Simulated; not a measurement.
## What each rung costs, and what it gives

Saddle point of C2H9FSi, closed shell (CH₅FSi ([CH3][SiH2][F]) + CH₄ → C₂H₈Si (C[SiH2]C) + HF; bonds formed: Si1–C7, F2–H6; bonds broken: Si1–F2, H6–C7), PBE0-D4/def2-TZVP structure:

```
13
angstrom
Si -0.2666 -0.3017 -0.6124
F 1.7092 -0.1067 -0.5024
H -0.0593 -0.5119 -2.0626
H -1.7168 0.0905 -0.5550
C -0.1753 -1.7352 0.5712
H 1.0492 0.8546 -0.1628
C 0.0655 1.6781 0.1181
H 0.7321 -2.3208 0.4296
H -0.1848 -1.3691 1.6019
H -1.0550 -2.3710 0.4437
H -0.4853 2.1962 -0.6654
H -0.5387 1.5829 1.0191
H 0.9260 2.3141 0.3771
```

Barriers are electronic and count from the start structure reached by relaxing down the imaginary mode.

Basis: as named in each row; cores frozen in the correlated methods. B3LYP uses VWN-RPA correlation. Extrapolation: Hartree–Fock as exp(−7.88 √X), correlation as X^−2.97.

Times are rough, for one single point on 4 threads of a shared host (Intel Xeon).

The estimate by CCSD(T) at an estimated basis limit (MP2 extrapolated from triple and quadruple zeta, plus CCSD(T) − MP2 in triple zeta) is 3.162 eV.

```tsv
method	basis	time (s)	barrier (eV)	method less estimate
HF	STO-3G	under 1	5.219	2.058
PBE-D4	STO-3G	under 1	2.970	-0.192
SPW92	def2-SVP	under 1	2.135	-1.027
B3LYP-D4	6-31G	1	2.924	-0.238
PBE-D4	def2-SVP	1	2.542	-0.620
PBE0-D4	def2-SVP	2	2.767	-0.395
SPW92	def2-TZVPP	3	2.267	-0.895
PBE-D4	def2-TZVPP	4	2.673	-0.489
BLYP-D4	def2-TZVPP	4	2.977	-0.184
wB97M-V	def2-SVP	6	2.886	-0.276
BHLYP-D4	def2-TZVPP	6	3.396	0.234
PBE0-D4	def2-TZVPP	6	2.895	-0.267
B3LYP-D4	def2-TZVPP	6	3.131	-0.031
r2SCAN-D4	def2-TZVPP	6	2.906	-0.256
r2SCAN0-D4	def2-TZVPP	6	3.043	-0.119
CAM-B3LYP-D4	def2-TZVPP	6	3.158	-0.004
CCSD(T)	def2-SVP	8	3.226	0.064
RPA on PBE	def2-TZVPP	10	3.170	0.008
B2PLYP	def2-TZVPP	11	3.200	0.038
PBE-QIDH	def2-TZVPP	11	3.068	-0.094
wB97X-V	def2-TZVPP	12	3.091	-0.071
wB97M-V	def2-TZVPP	12	3.029	-0.133
B97M-V	def2-TZVPP	13	3.145	-0.017
MP2	def2-QZVPP	44	3.103	-0.059
CCSD(T)	def2-TZVPP	180	3.177	0.015
```

All methods are single points on the PBE0-D4 structures.

The T1 diagnostic stays at or below 0.012.

Labels in which every atom is bracketed show which atoms are joined, not bond orders.
